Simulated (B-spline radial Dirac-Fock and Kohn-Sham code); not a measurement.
**Auger decay of the 4s hole in Sg²⁺**

System: the Sg²⁺ ion, configuration 1s2 2s2 2p6 3s2 3p6 3d10 4s2 4p6 4d10 4f14 5s2 5p6 5d10 5f14 6s2 6p6 6d3 7s1 (predicted ground configuration).

Level of theory: independent-particle radiative and Coulomb Auger rates from relativistic LDA hole-state orbitals, with Dirac-Fock energies; an atomic code on a B-spline grid. Kinetic energies are configuration averages from the vacuum level; the two-hole energies are estimated from single-hole states.

| transition | kinetic energy (eV) | width (meV) | share (%) |
| --- | --- | --- | --- |
| N1-N3O1 | 99.77 | 711 | 5.0 |
| N1-N2O6 | 148.3 | 1500 | 10.6 |
| N1-N2O7 | 152.1 | 1620 | 11.5 |
| N1-N3O2 | 197.7 | 931 | 6.6 |
| N1-N3O3 | 343.5 | 568 | 4.0 |
| N1-N3O4 | 487.8 | 432 | 3.1 |
| N1-N3O5 | 509.7 | 533 | 3.8 |
| N1-N5O1 | 539.6 | 482 | 3.4 |
| N1-N6O1 | 1000.3 | 425 | 3.0 |
| N1-N7O1 | 1025.6 | 544 | 3.9 |

Coster-Kronig rates are the weakest part of this model and often come out 1.5 to 2.5 times too large. The listed channels hold 55 % of the non-radiative rate. Summed by principal shells, of 14.1 eV in all: NNO 74.9 %, NNP 11.3 %, NNN 8.1 %, NOO 4.5 %, NOP 0.8 %, NNQ 0.3 %.

Values without a named source are computed, but for edge energies of neutral atoms, which are taken from tables.
